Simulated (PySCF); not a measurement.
NICS in rings of unrelated molecules.

Probes without a nucleus sit at each ring's centroid and 1 Å off its mean plane on both sides; NICS is minus the shielding there, NICSzz its component along the normal. Level: GIAO PBE0/pcSseg-1 (PySCF, non-relativistic, gas phase) on the PBE0-D3(BJ)/def2-SVP geometries, one conformer each. Atom numbers follow the mapped SMILES.

Task: Order these rings by mean NICS(1)zz, lowest (most negative) first (ppm).
A. ring N3–C4–C5–C6–C7–C8 in `[O:1]=[CH:2][N:3]1[CH2:4][CH2:5][CH2:6][CH2:7][CH2:8]1`
B. ring Si7–C8–C9 in `[CH3:1][CH2:2][Si:3]([CH3:4])([CH3:5])[O:6][SiH:7]1[CH2:8][CH2:9]1`
C. ring C5–C6–C7–C8–C9–C10 in `[O:1]=[C:2]1[O:3][CH2:4][c:5]2[cH:6][cH:7][cH:8][cH:9][c:10]21`
D. ring C4–C5–C6 in `[OH:1][B:2]([OH:3])[CH:4]1[CH:5]=[CH:6]1`
E. ring C5–C6–C7–O8–C9 in `[cH:1]1[cH:2][o:3][c:4](-[c:5]2[cH:6][cH:7][o:8][cH:9]2)[cH:10]1`

Result: C (-28.6), E (-24.0), D (-16.3), B (-13.5), A (2.8).

```csv
SMILES,ring,NICS(0),NICS(1),NICS(1)zz,HOMA,rms pucker (Å),ring atoms with four or more neighbours
O=C1OCc2ccccc21,6-membered carbocycle; formal bonds all aromatic,-8.8,-11.6,-28.6,0.99,0.00,0
c1coc(-c2ccoc2)c1,5-membered ring with O; formal bonds all aromatic,-11.4,-9.6,-24.0,0.39,0.00,0
OB(O)C1C=C1,"3-membered carbocycle; formal bonds 1 double, 2 single",-30.0,-6.5,-16.3,–,0.00,1
CC[Si](C)(C)O[SiH]1CC1,3-membered ring with Si; formal bonds all single,-20.4,-6.4,-13.5,–,0.00,3
O=CN1CCCCC1,6-membered ring with N; formal bonds all single,-2.5,-2.1,2.8,–,0.22,5
```

NICS(0) gives another order. The isotropic NICS(1) gives the same order. HOMA uses Krygowski's 1993 parameters; it is left out where a ring has a four-coordinate atom, a triple bond, no multiple bond or a kind of bond without parameters. NICS(1) and NICS(1)zz are means over the two faces.

Timing: 5 timed runs behind this (PBE0/pcSseg-1 NMR shielding; inputs of 11 to 25 atoms) took 9.8 to 73 s of wall time each (median 39 s), on one thread (processor not recorded).
